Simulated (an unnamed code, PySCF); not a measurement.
Reaction R1 + 2 R2 → P1 + P2, each structure at its B3LYP-D3(BJ)/def2-TZVP stationary point, reached from a drawn start (curvature not checked).
P1, H4O4Ti (SMILES [OH][Ti]([OH])([OH])[OH]) (charge 0, multiplicity 1):
```xyz
9

Ti     0.05748     0.12963     0.02766
O      1.15510     1.06309     1.13341
H      1.77232     0.75076     1.80010
O      1.01984    -1.03289    -0.97507
H      0.91478    -1.98149    -1.08541
O     -0.81545     1.31766    -1.02044
H     -0.90442     1.37660    -1.97510
O     -1.12455    -0.84930     0.98980
H     -2.07489    -0.77396     1.10495
```
R1, H2O2Ti (SMILES [OH][Ti][OH]) (charge 0, multiplicity 3):
```json
[
 {"atom": "Ti", "x (Å)": "0.0413", "y (Å)": "-0.0483", "z (Å)": "-0.3079"},
 {"atom": "O", "x (Å)": "1.7421", "y (Å)": "-0.4364", "z (Å)": "0.2265"},
 {"atom": "H", "x (Å)": "2.5690", "y (Å)": "-0.6024", "z (Å)": "0.6742"},
 {"atom": "O", "x (Å)": "-1.7228", "y (Å)": "0.4137", "z (Å)": "-0.3706"},
 {"atom": "H", "x (Å)": "-2.6295", "y (Å)": "0.6735", "z (Å)": "-0.2220"}
]
```
P2: H2 (SMILES [H][H]), charge 0, multiplicity 1.
R2, H2O (SMILES O) (charge 0, multiplicity 1):
```xyz
3

O      0.000     0.000     0.390
H      0.000     0.765    -0.195
H      0.000    -0.765    -0.195
```

P less R. No zero-point or thermal terms; singlets are restricted closed shells; open shells are unrestricted; no spin–orbit coupling. One arrangement of each flexible species, with no search for the lowest. The spin states of the d-block species are the ones drawn and need not be the lowest.

Cores are frozen in the correlated methods.

The values were computed with the unnamed code (Gaussian basis) for Hartree–Fock, density functionals and correlated methods; PySCF for the D3/D4 terms. No computed number here is a measurement.

```json
[
 {"level": "PBE/def2-TZVPP", "reaction energy (eV)": "-4.170"},
 {"level": "PBE-D3(BJ)/def2-TZVPP", "reaction energy (eV)": "-4.250"},
 {"level": "B3LYP-D3(BJ)/def2-TZVPP", "reaction energy (eV)": "-3.781"},
 {"level": "BHLYP/def2-TZVPP", "reaction energy (eV)": "-2.917"},
 {"level": "B2PLYP/def2-TZVPP", "reaction energy (eV)": "-3.722"},
 {"level": "SCS-MP2/def2-SVP", "reaction energy (eV)": "-3.630"},
 {"level": "SCS-MP2/def2-TZVPP", "reaction energy (eV)": "___"},
 {"level": "CCSD/def2-SVP", "reaction energy (eV)": "___"},
 {"level": "CCSD(T)/def2-TZVPP", "reaction energy (eV)": "___"}
]
```

Q: Fill in the missing entries.

A: 
- SCS-MP2/def2-TZVPP, reaction energy (eV): -3.649
- CCSD/def2-SVP, reaction energy (eV): -3.035
- CCSD(T)/def2-TZVPP, reaction energy (eV): -3.495

The unnamed code is an electronic-structure program.
